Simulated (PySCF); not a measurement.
These compounds are isomers of formula C8H9N3.

A. SMILES CCc1nnc(C)cc1C#N
B. `Cc1cccc2c1nnn2C`
C. `CC(C)c1cnnc(C#N)c1`
D. SMILES Cc1ccc2nn(C)nc2c1
E. SMILES n1(C)nnc2cccc(C)c21

Spectrum 1. ¹H NMR (500 MHz, computed): δ 7.67 (m, 1H), 7.58 (m, 1H), 7.48 (d, 1H), 4.43 (s, 3H), 3.05 (s, 3H). ¹³C{¹H} NMR (computed): δ 151.3 (C), 140.4 (C), 138.4 (C), 131.0 (CH), 127.7 (CH), 109.7 (CH), 34.7 (CH3), 20.2 (CH3).

Spectrum 2. ¹H NMR (500 MHz, computed): δ 8.27 (d, 1H), 7.55 (m, 1H), 7.48 (m, 1H), 4.67 (s, 3H), 3.00 (s, 3H). ¹³C{¹H} NMR (computed): δ 152.7 (C), 139.6 (C), 131.6 (CH), 128.3 (CH), 124.9 (CH), 124.5 (C), 37.4 (CH3), 21.1 (CH3).

Spectrum 3. ¹H NMR (500 MHz, computed): δ 8.16 (d, 1H), 7.99 (s, 1H), 7.59 (d, 1H), 4.54 (s, 3H), 2.68 (s, 3H). ¹³C{¹H} NMR (computed): δ 150.3 (C), 148.7 (C), 140.6 (C), 132.7 (CH), 123.7 (CH), 122.5 (CH), 43.2 (CH3), 25.1 (CH3).

Spectrum 4. ¹H NMR (500 MHz, computed): δ 9.63 (s, 1H), 7.65 (s, 1H), 2.59 (sept, 1H), 1.39 (d, 6H). ¹³C{¹H} NMR (computed): δ 153.3 (CH), 152.2 (C), 144.2 (C), 137.5 (CH), 122.7 (C), 38.4 (CH), 26.2 (CH3).

Spectrum 5. ¹H NMR (500 MHz, computed): δ 7.47 (s, 1H), 3.46 (q, 2H), 3.03 (s, 3H), 1.43 (t, 3H). ¹³C{¹H} NMR (computed): δ 167.9 (C), 161.7 (C), 133.4 (CH), 122.2 (C), 113.9 (C), 34.2 (CH2), 24.8 (CH3), 18.1 (CH3).

Calculated, not measured (PySCF 2.14): GFN2-xTB structure, PBE0/pcSseg-1 with gauge-including orbitals. Averaged over atoms made equivalent by symmetry, fast rotation or ring inversion, gas phase, single conformer, relativity neglected.

δ = σ(ref) − σ, references computed at the same level: ¹H (31.72 ppm) and ¹³C (186.93 ppm) against TMS. Where no couplings were computed, multiplicities follow the n + 1 count of equivalent neighbours, and m marks all less simple cases (inequivalent or close neighbours, rings, F or P nearby). Shifts are as computed. Against solution values, carbons near 30 ppm lie about +3 ppm off and those near 130 ppm about +5 ppm. Of 1211 compounds with measured shifts, 218 miss one by over three times the rms of a fit or turn the order of signals round; such compounds aren't used in these exercises.

Match each spectrum to its structure.

Results:

1–B, 2–E, 3–D, 4–C, 5–A.

- Spectrum 1 (B): 8 ¹³C signals; δC 131.0 is an aromatic CH; δC 127.7 is an aromatic CH.
- Spectrum 2 (E): 8 ¹³C signals; δC 131.6 is an aromatic CH; δC 128.3 is an aromatic CH.
- Spectrum 3 (D): 8 ¹³C signals; δC 132.7 is an aromatic CH; δC 43.2 is a methyl carbon bonded to N.
- Spectrum 4 (C): 7 ¹³C signals; δC 153.3 is an aromatic CH next to a ring nitrogen; δC 137.5 is an aromatic CH.
- Spectrum 5 (A): 8 ¹³C signals; δC 133.4 is an aromatic CH; δC 122.2 is a nitrile carbon.

Time and hardware: 5 timed runs behind this (PBE0/pcSseg-1 NMR shielding; inputs of 20 atoms) took 46 s to 2.4 min of wall time each (median 60 s), on one thread of various Arm Neoverse and Intel Xeon processors (where recorded). Some hosts were shared, so the times are rough.
